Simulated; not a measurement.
Question: Calculated with a radial shooting solver on a logarithmic mesh with Libxc functionals: Dirac Kohn-Sham, PBEsol, spin-unpolarised, spherical densities, finite nucleus; open shells fill j = l - 1/2 first; Fermi nuclear charge, rms radius of each element as measured or else 0.836 A^(1/3) + 0.57 fm. Each species is in its NIST ground configuration. Rank Cm, U, No, Ac, Am, Bk, Md, Cf, Pa, Fm, Pu, Lr, Th, Es, Np by mean radius of the outermost orbital (bohr), largest first.

Answer: Lr 4.45, Ac 4.34, Pa 4.14, Pu 4.12, Th 4.07, U 4.07, Am 4.07, Np 4.01, Bk 3.97, Cf 3.92, Es 3.88, Cm 3.84, Fm 3.83, Md 3.79, No 3.75.

Cost: 30 timed runs behind this took 0.19 to 0.24 s of wall time each (median 0.22 s), on one thread (processor not recorded).
